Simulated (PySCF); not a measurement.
Lowest empty level (eV) of eight silicon and germanium compounds: PBE beside HF, computed with PySCF for isolated molecules in the bases named; differences from unrounded values. The eight are the first of their class met in an unordered collection, after screening for sound electronic states; none was chosen by its value. Each molecule has one DFT geometry for both levels.

```json
[
 {"molecule": "Ge(OMe)(SiH3) (CH6GeOSi), SMILES C[O][Ge][SiH3] (connectivity only; charge and spin as stated), neutral, multiplicity 1", "basis": "def2-TZVP", "HF": "0.48", "PBE": "-3.32", "difference": "-3.80"},
 {"molecule": "C₃H₈O₂Si, SMILES C(C[SiH2]O)(C)=O", "basis": "def2-TZVP", "HF": "3.14", "PBE": "-2.00", "difference": "-5.13"},
 {"molecule": "C2H8OSi3, SMILES O[Si@H]1C=C[Si@@H]1[SiH3]", "basis": "def2-TZVP", "HF": "2.51", "PBE": "-2.01", "difference": "-4.52"},
 {"molecule": "CH7F2NSi2, SMILES C([SiH2]F)([SiH2]F)N", "basis": "def2-TZVP", "HF": "2.77", "PBE": "-1.16", "difference": "-3.93"},
 {"molecule": "CH₆ClFOSi₂, SMILES C[Si@@](O)(Cl)[SiH2]F", "basis": "def2-TZVP", "HF": "2.43", "PBE": "-1.68", "difference": "-4.12"},
 {"molecule": "C2H8F2Si2, SMILES FC(F)C[SiH2][SiH3]", "basis": "def2-TZVP", "HF": "2.93", "PBE": "-0.89", "difference": "-3.83"},
 {"molecule": "C3H11NSi2, SMILES C=C([SiH3])C[SiH2]N", "basis": "def2-TZVP", "HF": "3.21", "PBE": "-1.31", "difference": "-4.52"},
 {"molecule": "ClH6NSi3, SMILES Cl[SiH]1[SiH2]N[SiH2]1", "basis": "def2-TZVP", "HF": "2.08", "PBE": "-1.81", "difference": "-3.88"}
]
```

PBE lies below HF in 8 and above it in 0 of the eight; the mean signed difference is -4.22 and the largest -5.13 eV.
